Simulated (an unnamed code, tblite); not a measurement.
Cost and result up the ladder for [Mn(bpy)2]2+ (C₂₀H₁₆MnN₄²⁺) (41 atoms). Charge 2, multiplicity 6. Geometry: r2SCAN-D4/def2-SVP.

```xyz
41

Mn    0.001   -0.002    0.001
N    -0.407    1.617    1.283
C     0.231    2.802    1.286
C    -0.097    3.825    2.170
C    -1.129    3.604    3.085
C    -1.793    2.376    3.085
C    -1.415    1.389    2.169
C    -2.062    0.056    2.093
C    -3.114   -0.336    2.929
C    -3.665   -1.611    2.788
C    -3.156   -2.473    1.814
C    -2.109   -2.022    1.015
N    -1.576   -0.794    1.148
H     1.034    2.931    0.551
H     0.447    4.772    2.138
H    -1.417    4.383    3.797
H    -2.600    2.198    3.797
H    -3.507    0.342    3.688
H    -4.487   -1.927    3.436
H    -3.560   -3.478    1.672
H    -1.679   -2.665    0.239
N     1.881   -0.887   -0.330
C     2.719   -1.339    0.622
C     3.951   -1.914    0.321
C     4.322   -2.021   -1.021
C     3.455   -1.552   -2.010
C     2.231   -0.985   -1.641
C     1.247   -0.461   -2.620
C     1.453   -0.485   -4.004
C     0.472    0.030   -4.854
C    -0.698    0.562   -4.306
C    -0.841    0.556   -2.922
N     0.103    0.060   -2.100
H     2.387   -1.236    1.661
H     4.600   -2.269    1.125
H     5.281   -2.466   -1.299
H     3.740   -1.633   -3.060
H     2.368   -0.901   -4.426
H     0.623    0.016   -5.936
H    -1.489    0.974   -4.937
H    -1.742    0.963   -2.449
```

The unnamed code on 2 threads of AMD EPYC 7R13 on a shared host and a share (18 GiB) of an NVIDIA H100 80GB HBM3; xTB runs through tblite. Times are rough, summed over both states, and most runs start from the orbitals of an earlier one. PBE0-D4/def2-TZVP serves as the yardstick here, not as an exact answer. The other state is a septet.

The xTB rows come from tblite. Single mean-field runs in def2-TZVP are fitted with def2-universal-jkfit. HOMO above LUMO, or a gap near zero within one spin, warns that the state may not be the lowest or that an electron is smeared out. At PBE0-D4/def2-TZVP a quintet of charge 3 lies 0.62 eV below the septet, each at its own geometry.

Raw xTB energies of ions are shifted by several eV, and xTB has no spin-polarisation term.

| level | functions | wall time |
| --- | --- | --- |
| GFN2-xTB | 121 | – |
| GFN1-xTB | 137 | – |
| PBE-D4/def2-TZVP (with forces) | 885 | 22 s |
| r2SCAN-D4/def2-TZVP | 885 | 23 s |
| PBE0-D4/def2-TZVP (with forces) | 885 | 27 s |

Q: Estimate what each level gives for the vertical IE (eV).

A: 
```
                          level  vertical IE (eV)  difference from PBE0-D4/def2-TZVP (eV)                                                                          remarks
                       GFN2-xTB             19.29                                    4.72                                                                                –
                       GFN1-xTB             20.02                                    5.45                                                                                –
 PBE-D4/def2-TZVP (with forces)             14.24                                   -0.33  gap within one spin near zero (+3 septet), lower spin may lie lower (+3 septet)
            r2SCAN-D4/def2-TZVP             14.28                                   -0.29  gap within one spin near zero (+3 septet), lower spin may lie lower (+3 septet)
PBE0-D4/def2-TZVP (with forces)             14.57                                    0.00                                                                                –
```
